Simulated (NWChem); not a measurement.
Species: C$_{2}$H$_{9}$BO; SMILES of its parts CBC.O

```xyz
13

B      0.1550    -0.0857    -0.4809
H     -0.0312     0.0070    -1.6958
C      1.1484     1.0149     0.1459
H      0.9487     2.0615    -0.1784
H      2.1839     0.7940    -0.1944
H      1.1883     1.0053     1.2601
C      0.2525    -1.5768     0.0964
H      1.2106    -2.0278    -0.2422
H     -0.5550    -2.2481    -0.2638
H      0.2719    -1.6280     1.2099
O     -1.4411     0.4416     0.0786
H     -1.4759     1.3942    -0.1443
H     -1.3771     0.4199     1.0563
```
Atoms are numbered in this order, from 1.

Level: PBE-D3(BJ)/def2-SVP (NWChem), optimised geometry, unscaled harmonic frequencies. 

Q: List the harmonic frequencies with IR intensities, and the thermochemistry.

A: 
| frequency (cm⁻¹) | IR intensity (km/mol) |
|---|---|
| 127 | 59.9 |
| 189 | 0.9 |
| 219 | 1.1 |
| 262 | 21.8 |
| 264 | 0.4 |
| 333 | 0.9 |
| 390 | 78.3 |
| 623 | 188.5 |
| 660 | 2.9 |
| 734 | 0.7 |
| 739 | 2.0 |
| 753 | 37.1 |
| 875 | 3.4 |
| 952 | 14.8 |
| 1009 | 8.1 |
| 1042 | 110.6 |
| 1140 | 65.7 |
| 1268 | 16.6 |
| 1276 | 73.0 |
| 1387 | 1.1 |
| 1392 | 0.1 |
| 1403 | 3.2 |
| 1407 | 2.8 |
| 1571 | 60.1 |
| 2423 | 186.2 |
| 2927 | 26.0 |
| 2937 | 27.2 |
| 3001 | 44.7 |
| 3018 | 27.3 |
| 3029 | 23.0 |
| 3046 | 23.1 |
| 3629 | 24.2 |
| 3726 | 80.7 |

```json
{
  "zero_point_energy": "68.2 kcal/mol",
  "thermal correction to the enthalpy at 298.15 K (with zero-point energy)": "73.3 kcal/mol",
  "heat capacity Cv": "25.0 cal/(mol K)",
  "entropy at 298.15 K and 1 atm (symmetry number 1)": "78.1 cal/(mol K)",
  "dipole_moment": "3.71 D"
}
```

Rigid rotor and harmonic oscillator.
